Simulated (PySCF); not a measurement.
**Bk⁶³⁺ (berkelium, charge +63): UHF calculation**

Configuration: [Ar] 3d10 4s2 4p4, high-spin 3P determinant. Computed with PySCF 2.14 in an even-tempered Gaussian basis (18 s from 9.8 bohr⁻², ratio 2.5; 14 p from 13 bohr⁻², ratio 2.5; 8 d from 23 bohr⁻², ratio 2.5; 4 f from 63 bohr⁻², ratio 2.7; 4 g from 95 bohr⁻², ratio 2.7), with scalar relativity by spin-free X2C-1e.

| Quantity | Value |
| --- | --- |
| Total energy | -28687.008247 hartree |
| One-electron energy | -33038.5853 hartree |
| Hartree (Coulomb) energy | 4727.2494 hartree |
| Exchange energy | -375.6723 hartree |
| ⟨S²⟩ | 2.0004 |
| ⟨L²⟩ | 2.001 |
| Sum of ⟨r⟩ | 4.444 bohr |
| Sum of ⟨r²⟩ | 0.9156 bohr² |
| Traceless quadrupole moment −½Σ⟨3z² − r²⟩ along its main axis | -0.0368 e·bohr² |

```csv
shell,electrons,mean orbital energy (hartree),spread (hartree),"rms radius, mean of both spins (bohr)"
1s α,1,-5008.95611,0,0.0140
1s β,1,-5008.70027,0,0.0140
2s α,1,-1077.04941,0,0.0569
2s β,1,-1076.90936,0,0.0569
2p α,3,-911.45787,0.16713,0.0544
2p β,3,-911.18892,0.12203,0.0544
3s α,1,-378.71182,0,0.143
3s β,1,-378.44826,0,0.143
3p α,3,-331.98753,0.29930,0.148
3p β,3,-331.62480,0.09743,0.148
3d α,5,-292.52169,0.26895,0.136
3d β,5,-292.35060,0.14108,0.136
4s α,1,-182.83119,0,0.287
4s β,1,-181.42053,0,0.287
4p α,3,-164.97157,0.39419,0.304
4p β,1,-164.35072,0,0.304
```

Spin-orbit coupling is strong in this species (close to jj coupling), so the high-spin LS determinant is a model state, not a physical level.

Densities and radii are taken from the X2C orbitals without a picture-change correction, which distorts them close to the nucleus.

Spin-orbit constants ζ (cm⁻¹) from the X2C one-electron operator on these orbitals: bare nucleus, nucleus screened by l(l+1)(2l+1)/3 electrons, and screened by the Breit-Pauli mean field of the electrons.

```json
{"shell": "2p", "bare": "23340000", "screened nucleus": "22860000", "mean field": "22730000"}
{"shell": "3p", "bare": "5760000", "screened nucleus": "5641000", "mean field": "5614000"}
{"shell": "3d", "bare": "853700", "screened nucleus": "765700", "mean field": "751500"}
{"shell": "4p", "bare": "1965000", "screened nucleus": "1925000", "mean field": "1916000"}
```

To first order the Landé constant is A = -958100 cm⁻¹, so the lowest level has J = 2 and lies 119 eV below the centre of the term. This holds in LS coupling only, and this species is close to jj coupling.

The PySCF run behind this took 11 s of wall time on 2 threads of Arm Neoverse V2. The host was shared, so the time is rough. Work shared with other runs, such as the integrals, isn't counted.
